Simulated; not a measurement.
PBE against B3LYP (VWN5) for Al2H4O3, multiplicity 1. Each level is taken at its own relaxed geometries (where no basis is named, def2-TZVP; DFT functionals carry a dispersion term only where D3 is named).

The structure compared is the lowest at B3LYP (VWN5) among those that both levels reach and that pass the checks made (modes over 15 cm⁻¹, clear bonding, no singlet with degenerate open orbitals and, where defined, T1 under 0.022 for singlets or 0.03 for open shells and <S²> within 0.1 of the pure value). Its geometry at B3LYP (VWN5):

```xyz
9

Al     1.4601    -0.9050     0.1164
O     -0.0914    -0.2687    -0.0536
Al    -1.6866     0.2392    -0.2493
O     -2.4352     1.3020     0.8400
O      2.8127    -0.1934    -0.6186
H      1.7175    -2.1838     0.9789
H     -2.5442    -0.2451    -1.4638
H     -2.0296     1.6692     1.6263
H      2.7969     0.5855    -1.1761
```
Charge 0, spin multiplicity 1.

```csv
quantity,PBE,B3LYP (VWN5),PBE − B3LYP (VWN5)
[OH][AlH][Al]([OH])[OH] (Cs) above [OH][AlH][O][AlH][OH] (kcal/mol),32.8,38.9,-6.1
[OH][Al]([OH])[O][AlH2] (C2v) above [OH][AlH][O][AlH][OH] (kcal/mol),4.5,4.0,+0.4
mean Al–H bond (Å),1.578,1.564,+0.014
mean O–Al bond (Å),1.703,1.691,+0.012
mean O–H bond (Å),0.967,0.958,+0.009
highest mode (cm⁻¹),3800,3904,-104
harmonic zero-point energy (kcal/mol),27.95,28.78,-0.83
```

Energy differences are electronic, without zero-point terms. The ab initio and DFT runs are restricted. Only some starts were tried; other isomers or loose complexes may lie lower. Modes are matched by rank, not by symmetry. 

B3LYP (VWN5) is itself an approximate functional, so these are differences between two approximations. Differences are taken before rounding.
Bonds are judged by distance (1.2 times the sum of covalent radii, 1.32 for bridging hydrogen, 1.5 where pieces are held stiffly; atoms across a flat four-ring of two O, N, S or halogen bridges, and doubly bridged s-block atoms, are not joined).
